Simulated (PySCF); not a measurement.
BrSi, SMILES [Si]Br (connectivity only; charge and spin as stated), charge +1, multiplicity 1. Atoms are numbered in the order given.

```xyz
2

Si     0.0000     0.0000    -1.5160
Br     0.0000     0.0000     0.6064
```
Charge +1, spin multiplicity 1.

The structure is a stationary point at B3LYP-D3(BJ)/def2-TZVP. The spin state was assumed, not searched.

Level of theory: B3LYP/def2-TZVPD (PySCF).

Mulliken values depend strongly on the basis, most of all with diffuse functions as here. Atomic charges (e):

```
atom  meta-Löwdin   IAO  Mulliken
----  -----------  ----  --------
Si1           ___  0.87      0.81
Br2           ___  0.13      0.19
```

Problem. What belongs in the gaps? (Estimate from the structure and the level; the computed values follow.)

Solution. 
- Si1, meta-Löwdin: 0.85
- Br2, meta-Löwdin: 0.15
